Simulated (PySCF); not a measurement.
# Ionisation energy of Fm⁵⁷⁺ by level of theory

Fm⁵⁷⁺ [Kr] 4d7 (4F) → Fm⁵⁸⁺ [Kr] 4d6 (5D), as a difference of total energies. Calculation: PySCF 2.14, in an even-tempered Gaussian basis (18 s from 8.3 bohr⁻², ratio 2.5; 14 p from 11 bohr⁻², ratio 2.5; 8 d from 11 bohr⁻², ratio 2.5; 4 f from 50 bohr⁻², ratio 2.7; 3 g from 75 bohr⁻², ratio 2.7); scalar relativity by spin-free X2C-1e. Correlated levels: outer shells: [Ar] 3d10 frozen; virtual orbitals above 40 to 60 times the deepest correlated orbital energy dropped. The calculations carry no spin-orbit coupling.

```tsv
method	ionisation energy (eV)
UHF	3677.4
LDA	3679.3
PBE	3679.7
PBE0	3679.7
r2SCAN	3679.4
MP2 (outer shells)	3677.6
SCS-MP2 (outer shells)	3677.7
```

Spin-orbit coupling is strong in these open shells (close to jj coupling). The scalar numbers leave it out and a first-order estimate fails, so it can dominate the gap to the real levels.

Breit and QED terms and the two-electron picture change are absent.

For comparison: 3647 ± 6 eV (theoretical estimate listed by NIST; NIST Atomic Spectra Database, ionization energies).
